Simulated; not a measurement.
Relaxation of a periodic cell of 13 atoms, LiSn₄S₈ (surface 1T-SnS2 monolayer, adsorbate Li), to a largest force component of 0.08 eV/Å in at most 25 steps.

Computed with DFT LDA, scalar-relativistic, plane waves, PAW. Settings: accuracy low, cutoff 420 eV, k mesh 2x2x1, fermi-dirac smearing 0.05 eV, spin collinear.

```xyz
13
Lattice="7.4000 0.0000 0.0000 -3.7000 6.4086 0.0000 0.0000 0.0000 14.9000" Properties=species:S:1:pos:R:3:forces:R:3
Sn 0.000 0.000 2.450 -0.01 -0.01 -1.63
S 1.850 1.068 3.900 -0.15 -0.08 0.60
S 0.000 2.136 1.000 0.00 -0.11 0.21
Sn -1.850 3.204 2.450 0.47 0.28 -0.49
S 0.000 4.272 3.900 0.00 -0.01 0.19
S -1.850 5.340 1.000 -0.10 0.05 0.21
Sn 3.700 0.000 2.450 0.00 -0.55 -0.50
S 5.550 1.068 3.900 0.16 -0.08 0.60
S 3.700 2.136 1.000 0.00 0.00 0.45
Sn 1.850 3.204 2.450 -0.47 0.28 -0.50
S 3.700 4.272 3.900 0.01 0.19 0.60
S 1.850 5.340 1.000 0.10 0.06 0.20
Li 0.011 0.019 5.180 -0.01 -0.02 0.06
```

Task: Where does it end, and by what steps?

Result: The run converged. Limits of this set-up: coarse k mesh, slab without dipole correction, a typed lattice constant that wasn't relaxed here, low accuracy level. After 4 steps the energy has fallen by 0.216 eV; Sn1 moved furthest, 0.19 Å.

```
step  energy less start (eV)  largest force component (eV/Å)  accepted
   0                  0.0000                           1.633       yes
   1                 -0.0736                           0.806       yes
   2                 -0.1993                           0.223       yes
   3                 -0.2126                           0.160       yes
   4                 -0.2158                           0.042       yes
```

```xyz
13
Lattice="7.4000 0.0000 0.0000 -3.7000 6.4086 0.0000 0.0000 0.0000 14.9000" Properties=species:S:1:pos:R:3
Sn 0.001 0.002 2.259
S 1.769 1.023 3.906
S 0.000 2.159 0.977
Sn -1.823 3.221 2.484
S 0.000 4.273 3.969
S -1.832 5.330 0.977
Sn 3.701 -0.029 2.484
S 5.632 1.023 3.906
S 3.701 2.139 1.103
Sn 1.825 3.221 2.484
S 3.701 4.367 3.906
S 1.833 5.331 0.977
Li 0.001 0.002 5.148
```

Whether the end is a true minimum wasn't checked by a vibrational analysis.

The run took 16 s on 2 threads of AMD EPYC 9R45 96-Core Processor (Zen 5), on a shared host, peak memory 1.2 GiB.
